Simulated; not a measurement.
Values are calculated unless marked as measured or tabulated.
Ar4+, configuration [Ne] 3s2 3p2. Level of theory: non-relativistic Kohn-Sham, LDA (Slater exchange, Perdew-Wang correlation), spin-polarised, spherical densities, point nucleus; open shells are filled with parallel spins first (a radial shooting solver on a logarithmic mesh with Libxc functionals).

Normalised radial functions P(r) = r R(r), r in bohr:

r,2s up,2p up
0.002797,0.1117,0.0014
0.003154,0.1251,0.0018
0.003528,0.1390,0.0022
0.003977,0.1555,0.0028
0.004485,0.1737,0.0036
0.005016,0.1924,0.0044
0.005656,0.2144,0.0056
0.006326,0.2368,0.0070
0.007132,0.2631,0.0088
0.008042,0.2917,0.0111
0.008995,0.3205,0.0138
0.01014,0.3537,0.0173
0.01143,0.3892,0.0217
0.01279,0.4244,0.0269
0.01442,0.4639,0.0337
0.01626,0.5049,0.0421
0.01819,0.5441,0.0518
0.0205,0.5864,0.0645
0.02293,0.6252,0.0790
0.02586,0.6649,0.0979
0.02916,0.7010,0.1210
0.03261,0.7299,0.1468
0.03677,0.7534,0.1801
0.04146,0.7667,0.2199
0.04637,0.7673,0.2637
0.05228,0.7521,0.3188
0.05895,0.7173,0.3831
0.06593,0.6642,0.4520
0.07434,0.5823,0.5357
0.08315,0.4803,0.6231
0.09375,0.3423,0.7263
0.1057,0.1744,0.8381
0.1182,-0.0077,0.9483
0.1333,-0.2262,1.0698
0.1503,-0.4626,1.1907
0.1681,-0.6910,1.2984
0.1895,-0.9329,1.4023
0.212,-1.1443,1.4826
0.239,-1.3413,1.5442
0.2695,-1.4939,1.5743
0.3015,-1.5855,1.5695
0.3399,-1.6211,1.5261
0.3832,-1.5890,1.4431
0.4286,-1.5006,1.3324
0.4833,-1.3523,1.1842
0.5449,-1.1631,1.0144
0.6095,-0.9662,0.8464
0.6872,-0.7521,0.6677
0.7686,-0.5651,0.5118
0.8667,-0.3913,0.3652
0.9771,-0.2527,0.2453
1.093,-0.1567,0.1591
1.232,-0.0865,0.0930
1.389,-0.0434,0.0499
1.554,-0.0207,0.0256
1.752,-0.0083,0.0113
1.976,-0.0029,0.0044
2.21,-0.0010,0.0016
2.491,-0.0003,0.0005
2.787,-0.0001,0.0001
3.142,0.0000,0.0000
3.543,0.0000,0.0000
3.963,0.0000,0.0000
4.468,0.0000,0.0000

2s up: eigenvalue -361.73 eV, 1 radial node at r = 0.118 bohr, <r> = 0.417 bohr, 90 % of the charge inside 0.650 bohr. 2p up: eigenvalue -298.21 eV, 0 radial nodes, <r> = 0.376 bohr, 90 % of the charge inside 0.623 bohr.

Time and hardware: the calculation behind this took 0.1 s (wall time) on one thread (processor not recorded).
